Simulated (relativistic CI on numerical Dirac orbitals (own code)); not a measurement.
Slater and spin-orbit integrals, Am46+

Computed by Dirac-Coulomb-Breit CI, separate exchange-only KLI orbitals for each configuration, QED by a radiative potential, unscaled Slater integrals (own radial code, finite nucleus).

Slater integrals F^k, G^k are unscaled and averaged over j, outside the closed core [Ar] 3d10; ζ comes from projecting the Hamiltonian with its Breit term on Σ l·s of the shell.

- 4s²4p⁶4d¹⁰4f³: F^2(4f,4f) = 370130, F^4(4f,4f) = 242810, F^6(4f,4f) = 178090, ζ(4f) = 40622 cm⁻¹; <r>(4f) = 0.2876, <r^2>(4f) = 0.09388 (bohr units).
- 4s²4p⁶4d⁹4f⁴: ζ(4d) = 196910, F^2(4f,4f) = 369590, F^4(4f,4f) = 242430, F^6(4f,4f) = 177800, F^2(4d,4f) = 325160, F^4(4d,4f) = 211010, G^1(4d,4f) = 327050, G^3(4d,4f) = 227390, G^5(4d,4f) = 167630, ζ(4f) = 40346 cm⁻¹; <r>(4d) = 0.3098, <r^2>(4d) = 0.1099, <r>(4f) = 0.2879, <r^2>(4f) = 0.09413 (bohr units).
- 4s²4p⁶4d¹⁰4f²5s: F^2(4f,4f) = 372590, F^4(4f,4f) = 244520, F^6(4f,4f) = 179370, ζ(4f) = 41250, G^3(4f,5s) = 47576 cm⁻¹; <r>(4f) = 0.2859, <r^2>(4f) = 0.0928, <r>(5s) = 0.5144, <r^2>(5s) = 0.2957 (bohr units).

Averages of the first 10 configurations, taken without configuration mixing, which lowers the lowest level and can move excited configurations by several eV; other configurations of the list can lie among them:

```csv
Configuration,Parity,States,Average energy above the lowest level (eV)
4s²4p⁶4d¹⁰4f³,odd,364,39.8
4s²4p⁶4d⁹4f⁴,even,10010,398.5
4s²4p⁶4d¹⁰4f²5s,even,182,481.5
4s²4p⁵4d¹⁰4f⁴,odd,6006,820.3
4s²4p⁶4d¹⁰4f²5p,odd,546,644.2
4s²4p⁶4d¹⁰4f5s²,odd,14,939.8
4s4p⁶4d¹⁰4f⁴,even,2002,1210.0
4s²4p⁶4d¹⁰4f5s5p,even,168,1098.3
4s²4p⁶4d¹⁰4f²5d,even,910,822.9
4s²4p⁶4d⁹4f³5s,odd,7280,836.2
```

Time and hardware: the run behind this took 3 s (wall time) on one thread (processor not recorded).
